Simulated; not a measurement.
Values are calculated unless marked as measured or tabulated.
All-electron atom: the fermium ion Fm+ in [Rn] 5f12 7s1.

Level of theory: scalar-relativistic Kohn-Sham, BLYP, spin-unpolarised, spherical densities, point nucleus (a radial shooting solver on a logarithmic mesh with Libxc functionals).

Energy parts (Ry):
part                        energy
total                  -69469.6395
kinetic                 85386.1852
electron-nucleus      -179234.8639
Hartree                 25483.3082
exchange-correlation    -1104.2691

Orbitals (lengths in bohr, moments of r in powers of bohr; r(max) is where P^2 peaks):
orbital,occ.,eigenvalue (Ry),r(max),<r>
1s,2,-10511.18,0.006887,0.01196
2s,2,-2031.353,0.04214,0.05020
2p,6,-1628.210,0.03708,0.04811
3s,2,-526.3751,0.1201,0.1299
3p,6,-416.7423,0.1253,0.1364
3d,10,-334.6460,0.1029,0.1247
4s,2,-140.6420,0.2665,0.2790
4p,6,-105.0200,0.2895,0.3048
4d,10,-73.74636,0.2919,0.3149
4f,14,-42.11386,0.2496,0.3047
5s,2,-32.63429,0.5421,0.5659
5p,6,-21.22084,0.6082,0.6432
5d,10,-10.51672,0.6780,0.7433
5f,12,-0.85234,0.8251,1.120
6s,2,-4.90834,1.138,1.250
6p,6,-2.32157,1.396,1.608
7s,1,-0.70927,3.015,3.483

The highest occupied level is 7s at -9.650 eV. The density falls to 0.001 e/bohr^3 at r = 4.35 bohr.

Timing: the run behind this needed 0.19 s of wall time on one thread (processor not recorded).
